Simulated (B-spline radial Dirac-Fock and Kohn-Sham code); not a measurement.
## Compton profile of Am²²⁺

System: the Am²²⁺ ion, configuration [Xe] 4f14 5d5.

Level of theory: the impulse approximation on Dirac-Fock densities; an atomic code on a B-spline grid. pz is in atomic units of momentum; subshell profiles are per electron, for a selection of subshells; open shells are spread over both j values by their weights.

```csv
pz,J total,J 4p3/2,J 4d5/2,J 5s1/2,J 5d5/2
0,4.400,0.0754,0.0572,0.206,0.119
0.3,4.390,0.0754,0.0572,0.202,0.119
0.43,4.379,0.0754,0.0572,0.197,0.119
0.61,4.356,0.0754,0.0572,0.189,0.119
0.88,4.307,0.0754,0.0572,0.171,0.118
1.3,4.190,0.0751,0.0571,0.138,0.118
1.8,3.985,0.0743,0.0571,0.0960,0.115
2.6,3.534,0.0710,0.0568,0.0474,0.0993
3.7,2.873,0.0616,0.0552,0.0260,0.0591
5.4,2.199,0.0394,0.0474,0.0229,0.0144
7.7,1.610,0.0148,0.0289,0.00776,0.00731
11,0.9619,0.00579,0.00869,0.00333,0.00391
16,0.4996,0.00457,0.00242,0.00146,0.000648
23,0.2411,0.00103,0.00204,0.000321,0.000503
33,0.1044,0.000387,0.000713,0.000214,0.000193
47,0.04147,0.000263,0.000114,3.27e-05,3.13e-05
68,0.01500,6.89e-05,9.26e-06,9.67e-06,2.55e-06
97,0.005583,1.10e-05,< 1e-6,7.36e-06,< 1e-6
```

J(0) = 4.400. The 5p3/2 subshell gives the largest part, 13 %.

Mean momentum ⟨p⟩ by subshell (a.u.): 1s1/2 119, 2s1/2 42.1, 2p1/2 54.5, 2p3/2 42.9, 3s1/2 20.8, 3p1/2 24.7, 3p3/2 21.2, 3d3/2 25.5, 3d5/2 24.5, 4s1/2 11.2, 4p1/2 12.6, 4p3/2 11.2, 4d3/2 12.6, 4d5/2 12.2, 4f5/2 13.4, 4f7/2 13.2, 5s1/2 5.98, 5p1/2 6.50, 5p3/2 5.94, 5d3/2 6.34, 5d5/2 6.19.

Values without a named source are computed, but for edge energies of neutral atoms, which are taken from tables.
